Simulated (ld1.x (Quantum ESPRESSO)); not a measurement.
# francium (Fr), TM: configuration errors across variants

ld1.x (Quantum ESPRESSO) 7.5 input, shortened:

```
&input
   title='Fr', zed=87., rel=1, dft='PBE', iswitch=3,
   config='[Rn] 6d-2 7s1 7p0'
 /
 &inputp
   pseudotype=2, tm=.true., lloc=2,
   nlcc=.false.
 /
3
6S  1  0   2.00   0.00  3.00  3.00  0.0
6P  2  1   6.00   0.00  2.80  2.80  0.0
6D  3  2  -2.00  -0.05  2.75  2.75  0.0
 &test
   configts(1)='6s2 6p6 7s1 7p0'
 /
```

Occupied shells without a wave of their own: 7s. They enter only through the test configuration that unscreens the potential.

All-electron excitation energies from the reference (eV): (1) 6s2 6p6 7s0 7p0 4.036; (2) 6s2 6p6 7s0.5 7p0 1.534; (3) 6s2 6p6 7s0 7p1 1.607; (4) 6s1 6p6 7s1 7p0 33.308; (5) 6s2 6p5 7s1 7p0 16.276.

For the base: The 7s level has no wave, so the channel is fitted at the deeper level alone: the likely source of the large errors.

Tests that are not counted but printed errors over 1 eV. “wave 6p (bound): rc 2.80 bohr becomes 6p (bound): rc 1.76 bohr”: 6s2 6p6 7s0 7p1 (solver errors, printed error -2.5 eV). “wave 6p (bound): rc 2.80 bohr becomes 6p (bound): rc 2.06 bohr”: 6s2 6p6 7s0 7p1 (solver errors, printed error -2.5 eV). “wave 6p (bound): rc 2.80 bohr becomes 6p (bound): rc 2.40 bohr”: 6s2 6p6 7s0 7p1 (solver errors, printed error -2.5 eV).

The file “base” misses its own reference levels by 0.3 eV. The file “wave 6p (bound): rc 2.80 bohr becomes 6p (bound): rc 1.76 bohr” misses its own reference levels by 0.3 eV. The file “wave 6p (bound): rc 2.80 bohr becomes 6p (bound): rc 2.06 bohr” misses its own reference levels by 0.3 eV. The file “wave 6p (bound): rc 2.80 bohr becomes 6p (bound): rc 2.40 bohr” misses its own reference levels by 0.3 eV. The file “wave 6p (bound): rc 2.80 bohr becomes 6p (bound): rc 2.68 bohr” misses its own reference levels by 0.3 eV. The file “wave 6p (bound): rc 2.80 bohr becomes 6p (bound): rc 2.94 bohr” misses its own reference levels by 0.3 eV. The file “wave 6p (bound): rc 2.80 bohr becomes 6p (bound): rc 3.20 bohr” misses its own reference levels by 0.3 eV. The file “wave 6p (bound): rc 2.80 bohr becomes 6p (bound): rc 3.74 bohr” misses its own reference levels by 0.3 eV. The file “wave 6p (bound): rc 2.80 bohr becomes 6p (bound): rc 3.88 bohr” misses its own reference levels by 0.3 eV. The file “wave 6p (bound): rc 2.80 bohr becomes 6p (bound): rc 4.18 bohr” misses its own reference levels by 0.3 eV.

Errors AE − PS in meV (a dash: test not solved or not reliable):

```csv
change,(1),(2),(3),(4),(5),bound ghosts
base,-488,-193,-340,-16,+31,none
wave 6p (bound): rc 2.80 bohr becomes 6p (bound): rc 1.76 bohr,-489,-193,–,-37,+34,none
wave 6p (bound): rc 2.80 bohr becomes 6p (bound): rc 2.06 bohr,-488,-193,–,-41,+34,none
wave 6p (bound): rc 2.80 bohr becomes 6p (bound): rc 2.40 bohr,-488,-193,–,-34,+33,none
wave 6p (bound): rc 2.80 bohr becomes 6p (bound): rc 2.68 bohr,-488,-193,-341,-23,+32,none
wave 6p (bound): rc 2.80 bohr becomes 6p (bound): rc 2.94 bohr,-488,-193,-339,-8.0,+30,none
wave 6p (bound): rc 2.80 bohr becomes 6p (bound): rc 3.20 bohr,-488,-193,-337,+4.1,+27,none
wave 6p (bound): rc 2.80 bohr becomes 6p (bound): rc 3.74 bohr,-487,-193,-332,+23,+20,none
wave 6p (bound): rc 2.80 bohr becomes 6p (bound): rc 3.88 bohr,-487,-193,-331,+26,+18,none
wave 6p (bound): rc 2.80 bohr becomes 6p (bound): rc 4.18 bohr,-487,-193,-331,+27,+18,none
```

(1) Give the same row for: wave 6p (bound): rc 2.80 bohr becomes 6p (bound): rc 3.46 bohr.

## Answers

(1) -488, -193, -334, +15, +24; bound ghosts: none.

Cost: 11 timed runs behind this took 4.6 to 5.7 s of wall time each (median 5.2 s), on one thread (processor not recorded).
